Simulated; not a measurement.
A set of 12 reactions (ligand exchange), with CCSD(T)/CBS values in kJ/mol:

| reaction | ΔE |
| --- | --- |
| `[CH3][AlH][C](=N)O` + `C[SiH2]O` → `[CH3][AlH][O][SiH2]C` + `N=CO` | -168.2 |
| `[SiH3][C@H]1O[C@@H]1I` + `[AsH3]` → `[SiH3][AsH2]` + `IC1CO1` | -38.5 |
| `[AsH2][InH2]` + `CCNC` → `CC[N](C)[InH2]` + `[AsH3]` | 49.2 |
| `C[CH](C)[AlH][NH2]` + `BO` → `B[O][AlH][NH2]` + `CCC` | -161.2 |
| `[SiH3]C1CB1Cl` + `N[SiH2][SeH]` → `N[SiH2][Se][SiH3]` + `ClB1CC1` | -50.4 |
| `F[C]1=[CH][GeH]1[SiH3]` + `C/N=C\N` → `C/N=C/N[SiH3]` + `F[C]1=[CH][GeH2]1` | -38.5 |
| `O[SiH2]C(F)Cl` + `C[SiH](O)F` → `C[SiH](F)O[SiH2]O` + `FCCl` | -144.5 |
| `B[SiH2][SiH2][SiH2]Cl` + `OBF` → `B[SiH2]OBF` + `[SiH3][SiH2]Cl` | -47.8 |
| `CC[SiH](O)[SiH3]` + `N=CCF` → `FC/C=N\[SiH3]` + `CC[SiH2]O` | -29.0 |
| `[CH3][Al]([Cl])[Cl]` + `O=C/C=C\O` → `[CH3][Al-]1([Cl])[O]C=CC=[O+]1` + HCl | -99.4 |
| `CC[N](C)[AlH2]` + `[OH][GaH2]` → `[AlH2][O][GaH2]` + `CCNC` | -60.2 |
| `[CH3][GeH]([F])[SiH2]F` + `BN` → `B[NH][GeH]([CH3])[F]` + `F[SiH3]` | -22.3 |

Gas-phase electronic energies from the program, PBE0-D4/def2-TZVP geometries. CBS: MP2 limit from def2 TZ/QZ plus the TZ coupled-cluster correction, frozen cores. This one scheme is used for every species. Double bonds are as drawn, so ΔE can hold a change between cis and trans. DFT in def2-TZVPP. B3LYP here is the variant with VWN-RPA as its local correlation; programs differ in this. Elements past krypton have def2 core potentials. For As, Ga, Ge, I, In, Se outer-core shells are correlated without core-valence functions, which leaves a few kJ/mol of doubt a bond. Scalar relativity is left out up to krypton. Each species was taken in one conformer, which may not be the lowest. Close contacts that the SMILES don't draw, and that count in the energies: Cl···B 2.10 Å in `B[SiH2][SiH2][SiH2]Cl`.

Problem. Give the mean, mean absolute and largest difference (level minus CCSD(T)/CBS, kJ/mol) for: r2SCAN-D4, PBE0-D4, B3LYP-D4, ωB97X-V, ωB97M-V, B2PLYP, PBE, r2SCAN, B3LYP, MP2/def2-TZVPP, MP2/def2-QZVPP, SCS-MP2/def2-QZVPP, HF/CBS(def2), CCSD/CBS(def2). (Estimate.)

Solution. The program gave:
| level | mean | mean absolute | largest |
| --- | --- | --- | --- |
| r2SCAN-D4 | 3.1 | 4.4 | 13.9 |
| PBE0-D4 | 8.5 | 10.1 | 30.1 |
| B3LYP-D4 | 0.1 | 3.2 | 10.6 |
| ωB97X-V | 0.5 | 2.1 | 7.6 |
| ωB97M-V | 1.1 | 2.7 | 9.6 |
| B2PLYP | -2.4 | 5.3 | -15.4 |
| PBE | 13.9 | 15.0 | 32.8 |
| r2SCAN | 3.1 | 4.8 | 11.3 |
| B3LYP | -0.4 | 7.8 | -22.0 |
| MP2/def2-TZVPP | -2.5 | 3.5 | -10.3 |
| MP2/def2-QZVPP | -2.4 | 3.3 | -10.0 |
| SCS-MP2/def2-QZVPP | -5.8 | 6.4 | -18.8 |
| HF/CBS(def2) | -20.2 | 25.8 | -92.6 |
| CCSD/CBS(def2) | -2.9 | 3.8 | -14.5 |

The largest T1 diagnostic in the set is 0.018, for `O=C/C=C\O` (customary mark 0.02).

CCSD(T)/CBS is a level of theory with its own doubt, and the functionals carry their triple-zeta basis error, so these figures describe this set and don't rank the functionals.

Wall times of runs on species here (2 to 15 atoms): PBE0-D4/def2-TZVPP single point (46 runs), 0.2 to 8.5 s each on 2 to 8 threads, plus one NVIDIA H100 GPU for 4 of the runs; wB97X-V/def2-TZVPP single point (46 runs), 0.6 to 13 s each on 2 to 8 threads, plus one NVIDIA H100 GPU for 4 of the runs; CCSD(T)/def2-QZVPP single point (10 runs), 0.95 s to 9.2 min each on 2 to 4 threads, plus one NVIDIA H100 GPU for 2 of the runs; PBE0-D4/def2-TZVP vibrational analysis (34 runs), 1.5 s to 4.8 min each on 2 to 8 threads, plus one NVIDIA H100 GPU for 2 of the runs. They ran on various AMD EPYC, Arm Neoverse and Intel Xeon processors (where recorded). Some hosts and some GPUs were shared, so the times are rough. The program was a development build.
